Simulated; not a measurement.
`[F][Y]([F])[Cl]` + NH₃ → `[NH2][Y]([F])[Cl]` + H–F at 600 K and 1 bar (ligand exchange at a Y–F bond).

Calculated with an electronic-structure code (gas phase, PBE0-D4/def2-TZVP geometries, no zero-point term in ΔE). CCSD(T)/CBS adds triple-zeta CCSD(T) − MP2 to the extrapolated MP2 energy (def2 sets, frozen cores). This one scheme is used for every species. Elements past krypton have def2 core potentials. For Y outer-core shells are correlated without core-valence functions, which leaves a few kJ/mol of doubt a bond. Each species was taken in one conformer, which may not be the lowest.

```json
{"species": "`[F][Y]([F])[Cl]`", "CCSD(T)/CBS energy (Eh)": "-697.87737", "H − E (kJ/mol)": "51.9", "S (J/(mol·K))": "392.0"}
{"species": "NH₃", "CCSD(T)/CBS energy (Eh)": "-56.50880", "H − E (kJ/mol)": "112.4", "S (J/(mol·K))": "219.5"}
{"species": "`[NH2][Y]([F])[Cl]`", "CCSD(T)/CBS energy (Eh)": "-653.94368", "H − E (kJ/mol)": "120.8", "S (J/(mol·K))": "423.6"}
{"species": "H–F", "CCSD(T)/CBS energy (Eh)": "-100.39570", "H − E (kJ/mol)": "42.3", "S (J/(mol·K))": "194.0"}
```

H − E and S are ideal-gas, rigid-rotor, harmonic terms from PBE0-D4/def2-TZVP, for one conformer and one mirror image of each species. 1 Eh = 2625.50 kJ/mol, R = 8.31446 J/(mol·K).

Question: By hand: ΔE, ΔH, ΔS and ΔG.

Answer: ΔE = (-653.94368) + (-100.39570) − (-697.87737) − (-56.50880) = 0.04679 Eh = 122.8 kJ/mol. Δ(H − E) = 120.8 + 42.3 − 51.9 − 112.4 = -1.2, so ΔH = 121.6 kJ/mol. ΔS = 423.6 + 194.0 − 392.0 − 219.5 = 6.1 J/(mol·K). ΔG = 121.6 − 600 × (6.1)/1000 = 117.9 kJ/mol.

Question: By hand: the equilibrium constant, and the temperature at which ΔG would vanish if ΔH and ΔS stayed fixed.

Answer: log₁₀ K = −ΔG/(RT ln 10) = -10.3. ΔG = 0 at ΔH/ΔS = 19934 K, far beyond where these terms or the molecules hold.

The number of gas molecules stays the same, so ΔS is small and ΔH decides. A doubt of 5 kJ/mol in ΔE shifts log₁₀ K by 0.4 here. Other conformers and mirror images would add mixing entropy, several J/(mol·K) or more a flexible species. Modes under 60 cm⁻¹, often nearly free rotors, make the harmonic entropy too high. These are equilibria of isolated gas molecules and say nothing of rates. Largest T1 diagnostic: 0.014 (customary marks: 0.02 for closed shells, 0.045 for open ones).

Wall times of runs on species here (2 to 6 atoms): PBE0-D4/def2-TZVP relaxation (4 runs), 0.76 to 27 s each; PBE0-D4/def2-TZVP vibrational analysis (4 runs), 1.2 to 70 s each. They ran on 2 to 4 threads of AMD EPYC 7R13 or Arm Neoverse V1 (where recorded). Some hosts were shared, and the program was a development build.
